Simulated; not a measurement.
The same redistribution along the group B, Al, Ga.

Isolated molecules relaxed with PBE0-D4/def2-TZVP; ΔE leaves out vibrations. CBS: MP2 limit from def2 TZ/QZ plus the TZ coupled-cluster correction, frozen cores. This one scheme is used for every species. Functionals use def2-TZVPP. For Br, Ga outer-core shells are correlated without core-valence functions, which leaves a few kJ/mol of doubt a bond. Scalar relativity is left out up to krypton. Each species was taken in one conformer, which may not be the lowest.

```json
{"reaction": "`COB(O)S` + `NBBr` → `COB(S)Br` + `NBO`", "CCSD(T)/CBS(def2) (kcal/mol)": "3.0"}
{"reaction": "`C[O][Al]([OH])[SH]` + `[NH2][AlH][Br]` → `C[O][Al]([SH])[Br]` + `[NH2][AlH][OH]`", "CCSD(T)/CBS(def2) (kcal/mol)": "-0.6"}
{"reaction": "`C[O][Ga]([OH])[SH]` + `[NH2][GaH][Br]` → `C[O][Ga]([SH])[Br]` + `[NH2][GaH][OH]`", "CCSD(T)/CBS(def2) (kcal/mol)": "?"}
```

Problem. Fill in the missing values. (Estimate.)

Solution. The program gave: `C[O][Ga]([OH])[SH]` + `[NH2][GaH][Br]` → `C[O][Ga]([SH])[Br]` + `[NH2][GaH][OH]`: +0.7 kcal/mol.

Largest T1 diagnostic: 0.014, for `[NH2][GaH][OH]`.

Wall times of runs on species here: PBE0-D4/def2-TZVP vibrational analysis (10 runs), 47 s to 3 min each. They ran on 2 to 4 threads of AMD EPYC 7R13 or Arm Neoverse V1 (where recorded), plus one NVIDIA H100 GPU for one of the runs. Some shared hosts and GPUs; development build.
